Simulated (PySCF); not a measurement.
Mayer bond orders and bond lengths

Species: C7H6N2.
SMILES with atom numbers: `[cH:1]1[cH:2][cH:3][n:4]2[cH:5][cH:6][n:7][c:8]2[cH:9]1` (hydrogens: H10 on C1; H11 on C2; H12 on C3; H13 on C5; H14 on C6; H15 on C9)

Bond orders from the PBE0/pcSseg-1 density (PySCF). Geometry: GFN2-xTB; no solvent, vibrations or thermal averaging.

Where do the orders between heavy atoms depart from those drawn in the SMILES?

The largest departure is 0.539, at C8–N4 (drawn aromatic, 0.961), counting aromatic bonds as 1.5. The bonds drawn aromatic range from 0.96 to 1.57.

Give the Mayer order of every bond between heavy atoms, beside its length.

```csv
bond,drawn as,length (Å),Mayer order
C1–C2,aromatic,1.412,1.275
C2–C3,aromatic,1.360,1.575
C3–N4,aromatic,1.353,1.067
N4–C5,aromatic,1.358,1.136
C5–C6,aromatic,1.375,1.471
C6–N7,aromatic,1.345,1.422
N7–C8,aromatic,1.321,1.457
C8–C9,aromatic,1.402,1.262
C9–C1,aromatic,1.366,1.570
C8–N4,aromatic,1.399,0.961
```

By pair of heavy elements: C–C: lowest C8–C9 (1.262, 1.402 Å), highest C2–C3 (1.575, 1.360 Å). C–N: lowest C8–N4 (0.961, 1.399 Å), highest N7–C8 (1.457, 1.321 Å); in 1 of the 10 pairs the longer bond (by over 0.003 Å) has the higher order (by 0.02 or more).

And the bonds to hydrogen?

C–H: 0.96 to 0.99 (6 bonds).

Sum the orders of all bonds at each heavy atom with more than one neighbour and set the sums beside the valence in the SMILES.

C1 3.810 (drawn 4), C2 3.813 (drawn 4), C3 3.606 (drawn 4), N4 3.164 (drawn 3), C5 3.587 (drawn 4), C6 3.885 (drawn 4), N7 2.879 (drawn 3), C8 3.680 (drawn 4), C9 3.788 (drawn 4). Orders between atoms that aren't bonded are not in these sums.

The Mayer order sums products of elements of PS (density times overlap matrix) between the two atoms' basis functions, so it depends on the basis set.

Cost: the PBE0/pcSseg-1 NMR shielding run behind this (15 atoms in its input) took 46 s on one thread (processor not recorded).
